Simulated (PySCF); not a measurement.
C3H4O2Si, SMILES O1C(C=C[SiH2]1)=O. Atoms are numbered in the order of the coordinates below (O1 is the carbonyl oxygen, O6 the ring oxygen).

```xyz
10

O     -0.3783    -2.3047     0.0000
C     -0.1169    -1.1250     0.0000
C      1.2669    -0.5282     0.0000
C      1.3485     0.8228     0.0000
Si    -0.4250     1.4366     0.0000
O     -1.0924    -0.1484     0.0000
H      2.1163    -1.2298     0.0000
H      2.3059     1.3651     0.0000
H     -0.8486     2.1797    -1.2305
H     -0.8486     2.1797     1.2305
```
Charge 0, spin multiplicity 1.

The structure is a stationary point at PBE-D3(BJ)/def2-SVP. The structure was generated by enumeration, and PubChem lists no compound with its InChIKey, so it may never have been made.

Computed with PBE/def2-TZVP run with PySCF.

ESP charges are fitted to the potential on shells at 1.4 to 2.0 van der Waals radii. Atomic charges (e):

```csv
atom,ESP fit,Mulliken,IAO,meta-Löwdin
O1,-0.47,-0.23,-0.40,-0.39
C2,0.65,0.25,0.48,0.46
C3,-0.21,___,-0.18,-0.14
C4,-0.30,___,-0.41,-0.33
Si5,0.46,___,0.94,0.80
O6,-0.38,___,-0.56,-0.53
H7,0.16,0.13,0.17,0.14
H8,0.19,0.14,0.17,0.14
H9,-0.05,-0.01,-0.11,-0.08
H10,-0.05,-0.01,-0.11,-0.08
```

Problem. Fill in the missing entries. (The exact figures need the calculation; the answer reports its results.)

Solution. 
- C3, Mulliken: -0.20
- C4, Mulliken: -0.16
- Si5, Mulliken: 0.35
- O6, Mulliken: -0.25

Problem. Give the Mayer and Wiberg (Löwdin basis) orders of the bonds. (An estimate is asked for; the answer gives what the named calculation found.)

Solution. 
```tsv
bond	Mayer	Wiberg
O1–C2	2.11	2.69
C2–C3	1.01	1.16
C3–C4	1.83	2.01
C4–Si5	0.98	1.10
C2–O6	1.15	1.61
Si5–O6	1.05	1.34
C3–H7	0.94	0.83
C4–H8	0.92	0.86
Si5–H9	0.92	0.93
Si5–H10	0.92	0.93
```
